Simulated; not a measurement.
Valence configurations of neutral californium (all share [Rn]). All-electron calculation, non-relativistic Kohn-Sham, BLYP, spin-polarised, spherical densities, point nucleus; open shells are filled with parallel spins first (spin-orbit coupling, left out, can overturn this in heavy ions); relativity is left out, which matters for an element this heavy. Program: a radial shooting solver on a logarithmic mesh with Libxc functionals. Energies are relative to 5f10 7s2; eigenvalues in eV for spin up.

| valence | E (eV) | moment (Bohr magnetons) | e(5f) | e(6d) | e(7p) | e(7s) |
|---|---|---|---|---|---|---|
| 5f10 7s2 | 0.000 | 4 | -12.903 | - | - | -3.195 |
| 5f10 7s1 7p1 | 1.675 | 6 | -13.851 | - | -1.821 | -3.984 |
| 5f8 6d2 7s2 | 22.433 | 8 | -23.332 | -4.962 | - | -3.867 |
| 5f10 7s1.5 7p0.5 | 0.905 | 5 | -13.418 | - | -1.523 | -3.613 |
| 5f8 7s2 7p2 | 32.378 | 8 | -30.211 | - | -3.122 | -6.307 |
| 5f10 6d1 7s1 | 0.687 | 6 | -11.077 | -1.566 | - | -2.868 |
| 5f10 6d0.5 7s1.5 | 0.347 | 5 | -11.931 | -1.962 | - | -3.017 |
| 5f9 6d1 7s2 | 9.677 | 6 | -18.157 | -3.749 | - | -3.592 |
| 5f11 7s1 | -4.730 | 4 | -5.712 | - | - | -2.266 |
| 5f7 6d1 7s2 7p2 | 50.675 | 10 | -35.646 | -10.917 | -3.212 | -6.587 |

NIST lists [Rn] 5f10 7s2 as the ground configuration; this level of theory puts 5f11 7s1 lower, by 4.730 eV. The energies are those of spherical high-spin densities, not of single terms. Relativity is left out, which favours d and f over s occupation in heavy atoms.

Cost: 10 timed runs behind this needed 0.37 to 0.41 s of wall time each (median 0.38 s), on one thread (processor not recorded).
